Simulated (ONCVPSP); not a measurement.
What the settings do to the ONCV potential of Pu

Base potential:

Pu (Z = 94), optimised norm-conserving Vanderbilt (ONCV), made with ONCVPSP 4.0.1 (PBEsol, scalar-relativistic). Core [Xe] 4f14 5d10, reference 5f6 6s2 6p6 7s2. Waves: 6s+7s: rc 1.90 bohr, ncon 4, nbas 7, qcut 5.1 1/bohr, 2 projectors; 6p: rc 2.70 bohr, ncon 3, nbas 7, qcut 6.1 1/bohr, 1 projector; d scattering state at 0.09 Ha: rc 2.25 bohr, ncon 3, nbas 7, qcut 3.9 1/bohr, 3 projectors, debl 3.2 Ha; 5f: rc 1.90 bohr, ncon 4, nbas 8, qcut 8.6 1/bohr, 2 projectors, debl 2.9 Ha. Local part: polynomial inside 1.65 bohr (lpopt 5, dvloc0 0 Ha). Core correction: polynomial model core, fcfact 0.5.

In the d channel the program set the typed energies aside and used 0.050, 3.250, 6.450 Ha.

All-electron outer shells of the reference configuration (PBEsol, scalar-relativistic, ld1.x):

```
shell  level (eV)  outermost node (bohr)  outermost maximum (bohr)
   6s      -49.08                   0.75                      1.29
   6p      -22.41                   0.85                      1.56
   7s       -3.88                   1.69                      3.47
   5f       -2.00                   0.42                      0.99
```

Cutoffs, loose and tight: the cutoffs (Ha) at which the residual kinetic energy of the hardest occupied pseudo-wave falls to 1 and 0.1 mHa per electron. They do not see the model core or the augmentation charge, which bear on the density cutoff. Test errors are all-electron minus pseudo excitation energies from the reference, over the configurations 5f6 6s2 6p6 7s1; 5f6 6s2 6p6 7s0; 5f5 6s2 6p6 7s0; 5f6 6s2 6p6 7s1 7p1. A dash means not determined; rows that change the core or the reference have their own tests. The largest error is taken over the tests solved by every variant that gives reliable tests at all: 5f6 6s2 6p6 7s0; 5f6 6s2 6p6 7s1; 5f6 6s2 6p6 7s1 7p1.

| change | outcome | cutoff, loose | cutoff, tight | bound ghosts | GHOST(+) flags above zero | largest test error (meV) |
| --- | --- | --- | --- | --- | --- | --- |
| base | generated, projector energies reset by the program | 31 Ha | 34 Ha | none | s | +71 |
| d: rc 2.54 | generated, projector energies reset by the program | 31 Ha | 34 Ha | none | s | +71 |
| core correction Teter function, fcfact 4.75, rcfact 1.05 | generated, projector energies reset by the program | 31 Ha | 34 Ha | none | s | +72 |
| d: nproj 2 | generated, projector energies reset by the program | 31 Ha | 34 Ha | none | s | +71 |

Problem. What comes out with this change to the base: f: rc 2.38?

Solution. outcome: generated, projector energies reset by the program; cutoff, loose: 26 Ha; cutoff, tight: 30 Ha; bound ghosts: none; GHOST(+) flags above zero: s; largest test error (meV): +72.

Cost: 5 timed runs behind this took 4.8 to 5.1 s of wall time each (median 4.9 s), on one thread (processor not recorded).
